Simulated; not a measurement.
Program: an electronic-structure code. Geometries: PBE0-D4/def2-TZVP. ΔE: electronic, gas phase. CBS: MP2 limit from def2 TZ/QZ plus the TZ coupled-cluster correction, frozen cores. This one scheme is used for every species. Functionals use def2-TZVPP. HSE06 is defined as in plane-wave codes. One conformer a species, not always the lowest.

`[SiH3]N1BC1` + `C[O][Al]([OH])[OH]` → `C[O][Al]([OH])[O][SiH3]` + `B1CN1`  (ligand exchange at the Si–N bond)

Question: Is it downhill or uphill in electronic energy at CCSD(T)/CBS, and by how much? (An estimate is asked.)

Answer: the program gave: Downhill: ΔE = -36.6 kJ/mol.

Question: What do these levels give: LDA (SPW92), B97M-V, PBE0-D4, r2SCAN0-D4, HSE06-D4, BLYP, r2SCAN0, BHLYP, RPA@PBE/def2-TZVPP, HF/def2-SVP, CCSD/def2-SVP, SCS-MP2/def2-QZVPP? (An estimate is asked.)

Answer: Computed: LDA (SPW92) -35.4, B97M-V -38.5, PBE0-D4 -35.5, r2SCAN0-D4 -39.1, HSE06-D4 -35.3, BLYP -37.1, r2SCAN0 -39.0, BHLYP -43.6, RPA@PBE/def2-TZVPP -37.9, HF/def2-SVP -49.9, CCSD/def2-SVP -44.9, SCS-MP2/def2-QZVPP -37.7 kJ/mol.

Largest T1 diagnostic among the species: 0.013.

In def2-TZVPP, CCSD(T) changes the Hartree–Fock value by +9.7 kJ/mol (the triples alone add +2.0 kJ/mol) and MP2 changes it by +12.2 kJ/mol. Leaving LDA and LC-ωPBE aside and taking each functional with its dispersion term where it has one, the values, not all of them listed here, spread over 14.8 kJ/mol, from BHLYP-D4 to revPBE-D4. From BLYP to BHLYP (50 % exact exchange), in def2-TZVPP and without D4, ΔE moves by −6.5 kJ/mol.

Wall times of runs on species here (7 to 13 atoms): revPBE-D4/def2-TZVPP single point (4 runs), 0.86 to 2.5 s each on 2 to 4 threads, plus one NVIDIA H100 GPU for one of the runs; CCSD(T)/def2-QZVPP single point, 8.6 min on 2 threads. They ran on various AMD EPYC, Arm Neoverse and Intel Xeon processors. The hosts and some GPUs were shared with other jobs. The program was a development build.
